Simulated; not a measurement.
Ionisation ladder of caesium, from Cs44+ to Cs54+. Each ion is in the ground configuration listed by NIST, and IE = E(next ion) - E(this ion), with E = 0 for the bare nucleus. Calculated with a radial shooting solver on a logarithmic mesh with Libxc functionals: scalar-relativistic Kohn-Sham, r2SCAN, spin-polarised, spherical densities, finite nucleus; open shells are filled with parallel spins first (spin-orbit coupling, left out, can overturn this in heavy ions); meta-GGA in the generalised Kohn-Sham scheme; Fermi nuclear charge, rms radius 4.8041 fm.

| species | configuration | E (hartree) | IE, Delta-SCF (eV) | -e(HOMO) (eV) | HOMO | <r> HOMO (bohr) | IE, NIST (eV) | kind | error (eV) |
|---|---|---|---|---|---|---|---|---|---|
| Cs44+ | [Ne] 3s1 | -5918.5116 | 3488.1 | 3457.6 | 3s up | 0.264 | 3485 | theory | +3.1 |
| Cs45+ | [Ne] | -5790.3254 | 8124.1 | 8013.3 | 2p | 0.0959 | 7989 | theory | +135.1 |
| Cs46+ | [He] 2s2 2p5 | -5491.7687 | 8348.8 | 8239.4 | 2p down | 0.0953 | 8224 | theory | +124.8 |
| Cs47+ | [He] 2s2 2p4 | -5184.9570 | 8567.1 | 8461.8 | 2p down | 0.0946 | 8484 | theory | +83.1 |
| Cs48+ | [He] 2s2 2p3 | -4870.1237 | 8895.8 | 8780.0 | 2p up | 0.0935 | 8726 | theory | +169.8 |
| Cs49+ | [He] 2s2 2p2 | -4543.2084 | 9129.4 | 9015.0 | 2p up | 0.0928 | 9350 | theory | -220.6 |
| Cs50+ | [He] 2s2 2p1 | -4207.7104 | 9356.3 | 9246.2 | 2p up | 0.0922 | 9629 | theory | -272.7 |
| Cs51+ | [He] 2s2 | -3863.8722 | 9986.8 | 9911.3 | 2s | 0.106 | 9974 | theory | +12.8 |
| Cs52+ | [He] 2s1 | -3496.8656 | 10219.1 | 10142.7 | 2s up | 0.106 | 10208.8 | theory | +10.4 |
| Cs53+ | [He] | -3121.3194 | 41972 | 41646 | 1s | 0.0259 | 41861.1 | theory | +110.4 |
| Cs54+ | 1s1 | -1578.8950 | 42964 | 42635 | 1s up | 0.0257 | 42913.1 | theory | +50.8 |

Reference values: NIST Atomic Spectra Database (exp. = measured, semi-emp. = semi-empirical, theory = theoretical value adopted there). The ionisation energy per charge of the ion left behind rises most, in proportion, at Cs53+ ([He]), from 192.81 to 777.25 eV. Open shells are spherical and high-spin; term and fine-structure splittings are not resolved. Spin-orbit splitting is averaged out at the scalar-relativistic level.

Cost: 11 timed runs behind this took 0.02 to 0.07 s of wall time each (median 0.05 s), on one thread (processor not recorded).
